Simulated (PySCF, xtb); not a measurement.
C₃H₇ClSi, SMILES C[SiH2]/C=C/Cl.

GFN2-xTB (xtb 6.7.1) at its own geometry gives an orbital gap of 4.28 eV and a dipole moment of 1.97 D.

Coordinates come from a r2SCAN-D4/def2-SVP optimisation. The structure was generated by enumeration; whether it is a known compound was not checked. The values are those of a single conformer.

**Question.** What does ωB97X/def2-TZVP in PySCF give? (Estimate from the structure and the level; the computed values follow.)

**Answer.** gap 11.25 eV (levels -9.83 and 1.42 eV), dipole 1.51 D.
